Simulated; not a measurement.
The numbers below are computed, except where a source is named.
Species: Rn3+. Configuration: [Hg] 6p3. Level of theory: scalar-relativistic Kohn-Sham, r2SCAN, spin-unpolarised, spherical densities, finite nucleus; meta-GGA in the generalised Kohn-Sham scheme; Fermi nuclear charge, rms radius 5.6915 fm (a radial shooting solver on a logarithmic mesh with Libxc functionals).

Normalised radial functions P(r) = r R(r), r in bohr:

```
   r/bohr * 5p, o 5d, + 6s (the largest magnitude, 1.25, reaches the edge; | marks zero, & curves that meet)
 0.001428                             &+
  0.00192                             & +
 0.002581                             & +
  0.00347                             o*+
 0.004666                             o*+
 0.006273                             o*+
 0.008502                             o &
  0.01143                             o +*
  0.01537                             o+   *
  0.02066                            +|o    *
  0.02778                           + | o     *
  0.03735                          +  |  o   *
  0.05062                          +  |    &
  0.06805                            *+      o
  0.09149                     *       |  +     o
    0.123                  *          |    + o
   0.1654                        *    |o+
   0.2223                     o  +    |       *
   0.3013                o     +      |               *
   0.4051                      o      +      *
   0.5447                *            |      o +
   0.7323  *                          |       +           o
   0.9846     *                   +   |                       o
    1.334            +    *           |                 o
    1.794          +              *   |        o
    2.412                 +          *|  o
    3.243                        +    *o
     4.36                            +&
    5.862                             &
```

5p: eigenvalue -162.10 eV, 3 radial nodes at r = 0.0652, 0.187, 0.450 bohr, <r> = 0.871 bohr, 90 % of the charge inside 1.25 bohr. 5d: eigenvalue -78.543 eV, 2 radial nodes at r = 0.171, 0.480 bohr, <r> = 1.07 bohr, 90 % of the charge inside 1.58 bohr. 6s: eigenvalue -51.541 eV, 5 radial nodes at r = 0.0173, 0.0702, 0.180, 0.402, 0.905 bohr, <r> = 1.79 bohr, 90 % of the charge inside 2.55 bohr.

Time and hardware: the calculation behind this took 0.13 s of wall time on one thread (processor not recorded).
